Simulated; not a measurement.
A set of 12 reactions (ligand exchange), with CCSD(T)/CBS values in kJ/mol:

```
                                                                reaction     ΔE
                  `[NH2][Y]([Cl])[Cl]` + H–F → `[NH2][Y]([F])[Cl]` + HCl    6.0
                                   `OPS` + `N[SiH3]` → `OPN[SiH3]` + H₂S    3.2
                          `CN[SiH](Cl)OC` + H₂S → `CN[SiH](S)Cl` + CH₃OH   46.1
         `[AlH2][SiH]([SiH3])CCl` + NH₃ → `N[SiH]([AlH2])[SiH3]` + `CCl`  -11.0
  `C[Se][Zr]([F])([F])[Cl]` + `CNC` → `C[Se][Zr]([F])([F])[N](C)C` + HCl   81.8
`[CH3][AlH][C]1(O)BC1` + `C[SiH2]N` → `[CH3][AlH][NH][SiH2]C` + `OC1BC1`  -93.9
                               `CBS[SiH2]C` + `BO` → `BO[SiH2]C` + `CBS`  -31.7
                           `C=C[SiH2]C=N` + `BN` → `BN[SiH2]C=C` + `C=N`  -57.0
                      `CC(C)(C)O[Si]Cl` + HBr → `Cl[Si]Br` + `CC(C)(C)O`   20.0
                    `[NH2][Y]([F])[F]` + HCl → `[NH2][Y]([F])[Cl]` + H–F   -9.1
                      `B[SiH2][SiH2]O` + CH₃OH → `CO[SiH2][SiH2]O` + BH₃  -87.8
                  `C[CH](C)[AlH][OH]` + NH₃ → `C[CH](C)[AlH][NH2]` + H₂O   42.6
```

Computed with an electronic-structure code on PBE0-D4/def2-TZVP structures; ΔE is electronic, products minus reactants. CCSD(T)/CBS is the MP2 limit (def2-TZVPP, def2-QZVPP) plus CCSD(T) − MP2 in def2-TZVPP, frozen cores. This one scheme is used for every species. DFT in def2-TZVPP. B3LYP here is the variant with VWN-RPA as its local correlation; programs differ in this. def2 core potentials past Kr. For Br, Se, Y, Zr outer-core shells are correlated without core-valence functions, which leaves a few kJ/mol of doubt a bond. Scalar relativity is left out up to krypton. One conformer a species, not always the lowest. Close contacts that the SMILES don't draw, and that count in the energies: Cl···Al 2.56 Å in `[AlH2][SiH]([SiH3])CCl`; H···Zr 2.72 Å in `C[Se][Zr]([F])([F])[Cl]`.

**Question.** Give the mean, mean absolute and largest difference (level minus CCSD(T)/CBS, kJ/mol) for: PBE-D4, r2SCAN-D4, PBE0-D4, B3LYP-D4, ωB97M-V, PBE, r2SCAN, B3LYP, MP2/def2-TZVPP, SCS-MP2/def2-TZVPP, CCSD/def2-TZVPP, HF/def2-QZVPP, SCS-MP2/def2-QZVPP, HF/CBS(def2). (An estimate is asked.)

**Answer.** The program gave:
```
             level  mean  mean absolute  largest
            PBE-D4   5.3           10.7     25.6
         r2SCAN-D4   3.3            5.1      9.9
           PBE0-D4   3.1            6.2     16.7
          B3LYP-D4   0.1            4.4     -9.5
           ωB97M-V   1.2            3.1      7.3
               PBE   4.9           11.9     27.3
            r2SCAN   3.2            5.8     11.5
             B3LYP  -0.7            8.0    -16.8
    MP2/def2-TZVPP  -0.8            3.3     -8.9
SCS-MP2/def2-TZVPP  -2.5            5.1    -13.3
   CCSD/def2-TZVPP  -1.9            4.4    -10.3
     HF/def2-QZVPP  -7.7           17.1    -37.8
SCS-MP2/def2-QZVPP  -2.4            4.3    -13.6
      HF/CBS(def2)  -7.7           17.1    -37.8
```

The largest T1 diagnostic in the set is 0.016, for `C[Se][Zr]([F])([F])[Cl]` (customary mark 0.02).

CCSD(T)/CBS is a level of theory with its own doubt, and the functionals carry their triple-zeta basis error, so these figures describe this set and don't rank the functionals.

Wall times of runs on species here (2 to 17 atoms): PBE-D4/def2-TZVPP single point (41 runs), 0.2 to 7 s each on 2 to 4 threads, plus one NVIDIA H100 GPU for 6 of the runs; B3LYP-D4/def2-TZVPP single point (41 runs), 0.25 to 9.5 s each on 2 to 4 threads, plus one NVIDIA H100 GPU for 6 of the runs; B97M-V/def2-TZVPP single point (35 runs), 0.45 to 17 s each on 2 to 4 threads, plus one NVIDIA H100 GPU for 4 of the runs; CCSD(T)/def2-QZVPP single point (14 runs), 0.75 to 87 s each on 2 to 4 threads; PBE0-D4/def2-TZVP relaxation (41 runs), 0.6 s to 4.6 min each on 2 to 4 threads, plus one NVIDIA H100 GPU for 6 of the runs; PBE0-D4/def2-TZVP vibrational analysis (33 runs), 0.8 s to 5 min each on 2 to 4 threads, plus one NVIDIA H100 GPU for 3 of the runs. They ran on various AMD EPYC, Arm Neoverse and Intel Xeon processors (where recorded). Some hosts and some GPUs were shared, so the times are rough. The program was a development build.
